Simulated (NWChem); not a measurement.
```csv
,SMILES,formula,geometry optimised at
A,F[SiH]([SiH3])[SiH3],Si3H7F,PBE0/def2-SVP
B,C(O)(=O)B(C)O,C2H5BO3,PBE0/def2-SVP
C,[SeH][Al]([Cl])[SeH],AlH2Se2Cl,PBE0/def2-SVP
D,[F][Ca][Cl],CaClF,PBE0/def2-SVP
```

Task: Rank by dipole moment, lowest first, as NWChem gives it at Hartree-Fock/def2-TZVPP. Flexible species stand in one conformer each, which need not be the lowest.

Result: A (1.42 D), B (1.69 D), C (1.95 D), D (3.93 D)
